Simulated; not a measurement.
Values are calculated unless marked as measured or tabulated.
Species: Po72+. Configuration: [Ne] 3s2. Level of theory: scalar-relativistic Kohn-Sham, LB94 model potential, spin-polarised, spherical densities, finite nucleus; Fermi nuclear charge, rms radius 5.5628 fm (a radial shooting solver on a logarithmic mesh with Libxc functionals).

Radial electron density D(r) = 4 pi r^2 rho(r):

| r (bohr) | D(r) (e/bohr) |
|---|---|
| 0.00156 | 25.63 |
| 0.001936 | 33.82 |
| 0.002403 | 43.94 |
| 0.002958 | 55.51 |
| 0.003672 | 69.12 |
| 0.004557 | 83.57 |
| 0.00561 | 97.01 |
| 0.006963 | 108.5 |
| 0.008642 | 115.4 |
| 0.01064 | 115.9 |
| 0.01321 | 110.1 |
| 0.01639 | 100.7 |
| 0.02034 | 93.86 |
| 0.02504 | 95.87 |
| 0.03108 | 109.3 |
| 0.03858 | 127.7 |
| 0.0475 | 136.0 |
| 0.05895 | 121.9 |
| 0.07316 | 86.93 |
| 0.09007 | 51.29 |
| 0.1118 | 29.45 |
| 0.1387 | 21.65 |
| 0.1722 | 15.48 |
| 0.212 | 7.669 |
| 0.2631 | 2.090 |
| 0.3266 | 0.2811 |
| 0.4021 | 0.01826 |
| 0.499 | 0.0003887 |

D(r) has 2 maxima, at r = 0.00974, 0.0471 bohr, and minima at 0.0217 bohr, inside which lie 1.98 electrons.

The calculation behind this took 0.07 s of wall time on one thread (processor not recorded).
